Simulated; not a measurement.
The gradient vanishes at this geometry of GeH3 (point group D3h).

```xyz
4

Ge     0.0000     0.0000     0.0000
H     -0.7638     0.0000     1.3230
H     -0.7638     0.0000    -1.3230
H      1.5276     0.0000     0.0000
```
Charge 0, spin multiplicity 2.

### Question
Minimum or saddle, according to PBE/def2-TZVP, unrestricted as run?

### Answer
First-order saddle, 621i cm⁻¹. Vibrational wavenumbers (cm⁻¹): 621i, 804, 804, 2141, 2186, 2186. The lowest imaginary mode moves mainly H2, H3, H4. Stepping along it and relaxing lowers the energy by 4.56 kcal/mol: the bonds are kept, in a shape that is pyramidal, angles summing to 333° (that point against this one: sorted bond angles differing by up to 9°), and the point group is then C3v (minimum). At the final point <S²> = 0.75.
